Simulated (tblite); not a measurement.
C₂H₁₁B₃N₄.
SMILES with atom numbers: `[CH3:1][N:2]([CH3:3])[B:4]1[NH:5][BH:6][NH:7][BH:8][NH:9]1` (hydrogens: H10, H11, H12 on C1; H13, H14, H15 on C3; H16 on N5; H17 on B6; H18 on N7; H19 on B8; H20 on N9)

Computed with GFN2-xTB (tblite), gas phase: L-BFGS steps from a force-field or distance-geometry start until the largest atomic force falls under 0.01 eV/Å.

Step 148: E = -693.8449 eV
```
atom  x, y, z in Å  |  force x, y, z in eV/Å
C1     -2.0856   -1.0409   -0.8702   -0.029  -0.043  -0.062
N2     -1.3226    0.0818   -0.3678    0.018  -0.026   0.080
C3     -2.1608    1.1277    0.1649    0.063   0.046   0.046
B4      0.0916    0.0373   -0.2123    0.033  -0.058  -0.007
N5      0.8588    1.1019    0.3689   -0.049   0.023  -0.026
B6      2.2663    1.0787    0.4876   -0.060   0.006  -0.002
N7      2.9407   -0.0694    0.0029   -0.056  -0.072   0.004
B8      2.2554   -1.1798   -0.5562   -0.002   0.016  -0.003
N9      0.8501   -1.1015   -0.6469   -0.016  -0.016   0.006
H10    -3.0855   -0.7052   -1.1531    0.023  -0.015  -0.026
H11    -1.6105   -1.4562   -1.7598    0.010  -0.026   0.008
H12    -2.2031   -1.8459   -0.1306    0.053   0.086   0.007
H13    -2.6493    0.8187    1.0990   -0.025   0.014  -0.026
H14    -2.9351    1.3967   -0.5595   -0.047   0.009   0.005
H15    -1.5702    2.0178    0.3647   -0.012   0.018   0.029
H16     0.3752    1.9164    0.7133    0.012  -0.013  -0.009
H17     2.8448    1.9788    0.9763    0.017  -0.008  -0.010
H18     3.9432   -0.1216    0.0811    0.042   0.049   0.007
H19     2.8385   -2.1304   -0.9269    0.007  -0.028  -0.009
H20     0.3529   -1.8946   -1.0206    0.019   0.037  -0.010
```

Step 149: E = -693.8463 eV
```
atom  x, y, z in Å  |  force x, y, z in eV/Å
C1     -2.0883   -1.0362   -0.8808    0.000  -0.001  -0.035
N2     -1.3223    0.0822   -0.3719   -0.002   0.005   0.083
C3     -2.1587    1.1234    0.1764    0.052   0.011   0.041
B4      0.0919    0.0358   -0.2161    0.036  -0.074   0.009
N5      0.8590    1.1027    0.3605   -0.062   0.021  -0.030
B6      2.2660    1.0821    0.4780   -0.058   0.012   0.002
N7      2.9427   -0.0658   -0.0034   -0.070  -0.072   0.020
B8      2.2571   -1.1822   -0.5503   -0.003   0.031  -0.007
N9      0.8512   -1.1074   -0.6388   -0.020   0.001  -0.005
H10    -3.0774   -0.6930   -1.1883   -0.005   0.016  -0.045
H11    -1.5976   -1.4642   -1.7548    0.011  -0.038   0.007
H12    -2.2342   -1.8298   -0.1352    0.065   0.052   0.019
H13    -2.6481    0.7978    1.1054   -0.008   0.035  -0.041
H14    -2.9347    1.4042   -0.5424   -0.030   0.000   0.004
H15    -1.5675    2.0110    0.3902   -0.030  -0.019   0.024
H16     0.3738    1.9174    0.7018    0.017  -0.002  -0.008
H17     2.8416    1.9844    0.9648    0.029   0.002  -0.008
H18     3.9452   -0.1144    0.0769    0.040   0.038  -0.005
H19     2.8420   -2.1334   -0.9141    0.010  -0.050  -0.014
H20     0.3530   -1.9042   -1.0031    0.028   0.032  -0.013
```

Step 150: E = -693.8464 eV
```
atom  x, y, z in Å  |  force x, y, z in eV/Å
C1     -2.0962   -1.0287   -0.8970   -0.038  -0.031  -0.006
N2     -1.3219    0.0777   -0.3719   -0.032   0.025   0.057
C3     -2.1549    1.1147    0.1932    0.004  -0.028   0.013
B4      0.0929    0.0300   -0.2158    0.018  -0.077   0.021
N5      0.8583    1.1021    0.3535   -0.044   0.009  -0.035
B6      2.2658    1.0885    0.4638   -0.052   0.015   0.010
N7      2.9467   -0.0575   -0.0156   -0.040  -0.073   0.031
B8      2.2619   -1.1831   -0.5443   -0.007   0.030  -0.005
N9      0.8544   -1.1162   -0.6259   -0.011   0.003  -0.017
H10    -3.0646   -0.6599   -1.2561    0.144  -0.049  -0.012
H11    -1.5737   -1.4881   -1.7413   -0.089   0.015   0.142
H12    -2.3023   -1.8019   -0.1354    0.099   0.144  -0.129
H13    -2.6515    0.7673    1.1112    0.012   0.063  -0.043
H14    -2.9310    1.4129   -0.5217    0.028  -0.012   0.025
H15    -1.5611    1.9959    0.4287   -0.060  -0.061   0.017
H16     0.3735    1.9169    0.6932    0.004   0.013  -0.008
H17     2.8405    1.9936    0.9454    0.027   0.017  -0.007
H18     3.9512   -0.0976    0.0620   -0.017   0.022  -0.019
H19     2.8504   -2.1355   -0.8969    0.008  -0.066  -0.023
H20     0.3562   -1.9207   -0.9742    0.046   0.042  -0.013
```

Step 151: E = -693.8478 eV
```
atom  x, y, z in Å  |  force x, y, z in eV/Å
C1     -2.0924   -1.0292   -0.9014    0.082   0.120   0.080
N2     -1.3224    0.0771   -0.3654   -0.028   0.057  -0.020
C3     -2.1533    1.1168    0.1996   -0.062  -0.084  -0.032
B4      0.0929    0.0298   -0.2206   -0.025  -0.030   0.034
N5      0.8557    1.1064    0.3417   -0.019   0.000  -0.008
B6      2.2612    1.0876    0.4601   -0.002   0.013   0.017
N7      2.9422   -0.0643   -0.0064    0.057  -0.016   0.040
B8      2.2602   -1.1874   -0.5404   -0.011   0.005   0.001
N9      0.8533   -1.1160   -0.6293    0.015   0.016  -0.025
H10    -3.0634   -0.6727   -1.2416   -0.063   0.070  -0.082
H11    -1.5800   -1.4728   -1.7533    0.025  -0.035   0.009
H12    -2.2762   -1.8036   -0.1497    0.037  -0.083   0.054
H13    -2.6467    0.7724    1.1195    0.026   0.052  -0.002
H14    -2.9390    1.4100   -0.5083    0.071  -0.015   0.007
H15    -1.5612    2.0001    0.4276   -0.045  -0.050   0.021
H16     0.3710    1.9222    0.6782   -0.001   0.023  -0.009
H17     2.8405    1.9914    0.9387    0.017   0.028  -0.004
H18     3.9482   -0.0993    0.0776   -0.096  -0.002  -0.029
H19     2.8487   -2.1424   -0.8865    0.003  -0.061  -0.029
H20     0.3554   -1.9157   -0.9852    0.019  -0.008  -0.021
```

Q: Estimate the geometry and energy of step 152. (The exact step hangs on the optimiser's Hessian estimate; all steps are aligned on step 151, rigid shifts and turns removed.)

A: E = -693.8492 eV, largest force 0.070 eV/Å
```
atom  x, y, z in Å  |  force x, y, z in eV/Å
C1     -2.0924   -1.0292   -0.8975    0.021   0.060   0.030
N2     -1.3220    0.0777   -0.3667   -0.020   0.022   0.008
C3     -2.1546    1.1156    0.1959   -0.018  -0.030  -0.007
B4      0.0930    0.0298   -0.2184   -0.005  -0.027   0.022
N5      0.8564    1.1057    0.3463   -0.029  -0.005  -0.015
B6      2.2624    1.0880    0.4632   -0.003   0.002   0.007
N7      2.9429   -0.0628   -0.0080   -0.011  -0.017   0.031
B8      2.2602   -1.1852   -0.5431    0.000  -0.006   0.003
N9      0.8536   -1.1148   -0.6312   -0.010   0.003  -0.016
H10    -3.0638   -0.6693   -1.2413    0.001   0.024  -0.049
H11    -1.5808   -1.4763   -1.7495    0.010  -0.022   0.032
H12    -2.2786   -1.8062   -0.1451    0.046  -0.005   0.010
H13    -2.6482    0.7749    1.1166    0.005   0.033  -0.010
H14    -2.9351    1.4097   -0.5158    0.036  -0.012   0.008
H15    -1.5624    1.9983    0.4254   -0.037  -0.033   0.018
H16     0.3715    1.9213    0.6839    0.002   0.011  -0.011
H17     2.8409    1.9922    0.9434    0.014   0.014  -0.010
H18     3.9477   -0.1007    0.0714   -0.032   0.012  -0.014
H19     2.8476   -2.1416   -0.8895    0.004  -0.046  -0.027
H20     0.3566   -1.9167   -0.9852    0.028   0.023  -0.014
```

The energy changes by -0.0014 eV. The first-order estimate −F·Δx gives -0.0022 eV and the mean of the old and new forces, exact on a quadratic surface, -0.0014 eV. The step makes an angle of 70° with the force vector and moves no atom by more than 0.008 Å.

What follows is the cost of the whole relaxation. Hardware: one thread, Arm Neoverse V1 (aarch64), on a shared host. Cost: 1.4 s.
